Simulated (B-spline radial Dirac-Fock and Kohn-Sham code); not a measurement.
The computed values come from a radial atomic solver: Dirac-Fock (average of configuration) total-energy differences with a finite nucleus, the Breit interaction including its frequency dependence, and self-energy and vacuum-polarisation corrections. No correlation.

**Question.** Identify the element and charge state from the binding energies below (tabulated ground configuration; the least bound level is included).

| level | binding energy (eV) |
| --- | --- |
| 2s | 21963.0 |
| 2p3/2 | 18169.3 |
| 3s | 7442.8 |
| 3p1/2 | 7113.5 |
| 4s | 3479.5 |
| 4p3/2 | 3087.1 |
| 4d | 2846.9 |

**Answer.** Ra⁵¹⁺: Z = 88 with 37 electrons, [Kr] 4d1.

**Question.** An atom or ion in its tabulated ground configuration has these computed binding energies (the last is its least bound level). Which is it?

| level | binding energy (eV) |
| --- | --- |
| 2p3/2 | 11118.7 |
| 3s | 4278.8 |
| 3p1/2 | 4051.5 |
| 3p3/2 | 3802.0 |
| 3d3/2 | 3433.4 |
| 3d5/2 | 3379.6 |
| 4p | 1879.6 |

**Answer.** Lu⁴⁰⁺: Z = 71 with 31 electrons, [Ar] 3d10 4s2 4p1.

**Question.** Identify the element and charge state from the binding energies below (tabulated ground configuration; the least bound level is included).

```
level  binding energy (eV)
    K             116205.9
   M1               6156.0
   M3               4907.7
   M4               4329.8
   N2               1863.0
   O2                783.2
   O3                717.3
```

**Answer.** U²⁴⁺: Z = 92 with 68 electrons, [Xe] 4f14. The hydrogen-like estimate √(E/Ry) = 92.4 for the K level lies 0.4 above Z (screening lowers it, relativity raises it); the outermost level, at 717.3 eV, points to the charge.

**Question.** An atom or ion in its tabulated ground configuration has these computed binding energies (the last is its least bound level). Which is it?

```csv
level,binding energy (eV)
1s,68904.0
2s,14733.1
2p1/2,14223.0
2p3/2,13026.2
3s,5614.3
3p3/2,5104.4
3d,4801.8
```

**Answer.** Hf⁵²⁺: Z = 72 with 20 electrons, [Ar] 3d2. The hydrogen-like estimate √(E/Ry) = 71.2 for the K level lies 0.8 below Z (screening lowers it, relativity raises it); the outermost level, at 4801.8 eV, points to the charge.
